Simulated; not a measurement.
Species: the curium ion Cm+. Configuration: [Rn] 5f6 6d2 7s1 (not the ground configuration). Method: scalar-relativistic Kohn-Sham, BLYP, spin-polarised, spherical densities, finite nucleus; open shells are filled with parallel spins first (spin-orbit coupling, left out, can overturn this in heavy ions); Fermi nuclear charge, rms radius 5.8153 fm; computed with a radial shooting solver on a logarithmic mesh with Libxc functionals.

Radial electron density D(r) = 4 pi r^2 rho(r):

```
   r/bohr * D(r) (the largest magnitude, 190, reaches the edge; | marks zero)
0.0005249 |  *
 0.000616 |   *
0.0007171 |    *
0.0008415 |     *
0.0009876 |       *
  0.00115 |         *
 0.001349 |           *
 0.001583 |             *
 0.001843 |               *
 0.002163 |                  *
 0.002538 |                      *
 0.002979 |                         *
 0.003468 |                            *
 0.004069 |                                *
 0.004775 |                                   *
 0.005559 |                                     *
 0.006524 |                                       *
 0.007656 |                                        *
 0.008913 |                                        *
  0.01046 |                                      *
  0.01227 |                                     *
  0.01429 |                                   *
  0.01677 |                                   *
  0.01968 |                                    *
  0.02291 |                                        *
  0.02688 |                                             *
  0.03155 |                                                   *
  0.03673 |                                                      *
   0.0431 |                                                      *
  0.05058 |                                                  *
  0.05888 |                                              *
   0.0691 |                                           *
  0.08108 |                                             *
  0.09515 |                                                  *
   0.1108 |                                                     *
     0.13 |                                                  *
   0.1525 |                                         *
   0.1776 |                                  *
   0.2084 |                                 *
   0.2446 |                                     *
   0.2847 |                                      *
   0.3341 |                                *
   0.3921 |                       *
   0.4565 |               *
   0.5357 |             *
   0.6286 |            *
   0.7318 |           *
   0.8588 |        *
    1.008 |     *
    1.173 |    *
    1.377 |   *
    1.616 |  *
    1.881 | *
    2.207 |*
     2.59 |*
     3.04 *
    3.539 *
    4.153 *
    4.873 *
    5.673 *
    6.657 *
    7.813 *
    9.095 *
```

D(r) has 4 maxima, at r = 0.00784, 0.0398, 0.112, 0.274 bohr, and minima at 0.0161, 0.0702, 0.195 bohr, inside which lie 1.82, 10.78, 30.14 electrons.

The run behind this took 0.38 s of wall time on one thread (processor not recorded).
